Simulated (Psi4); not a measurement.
**Nuclear repulsion and electron count by hand**

System: H$_{2}$P, charge -1, singlet, geometry from GFN2-xTB (a gas-phase anion, which may not be bound at this level). Level: BLYP/6-311G** (Psi4 1.11). Sums are taken with unrounded values, so a last digit can differ.

Coordinates (Å):

```
atom         x         y         z
----  --------  --------  --------
P1    -0.00150   0.07431   0.08211
H2     0.97078  -0.55479  -0.60060
H3    -0.94830  -0.55987  -0.63105
```

Q: Work out the nuclear repulsion energy and the numbers of alpha and beta electrons.

A: In atomic units each pair adds Z_i Z_j / r_ij, with r in bohr (1 bohr = 0.529177 Å).
| pair | r (Å) | r (bohr) | Z_i Z_j | term (Eh) |
|---|---|---|---|---|
| P1-H2 | 1.3443 | 2.5404 | 15 | 5.9046 |
| P1-H3 | 1.3443 | 2.5404 | 15 | 5.9046 |
| H2-H3 | 1.9193 | 3.6270 | 1 | 0.2757 |
The sum is 12.0849 Eh; Psi4 gives 12.0849 Eh. The atomic numbers add up to 17, so at charge -1 there are 18 electrons; multiplicity 1 means 0 unpaired, so 9 alpha and 9 beta.
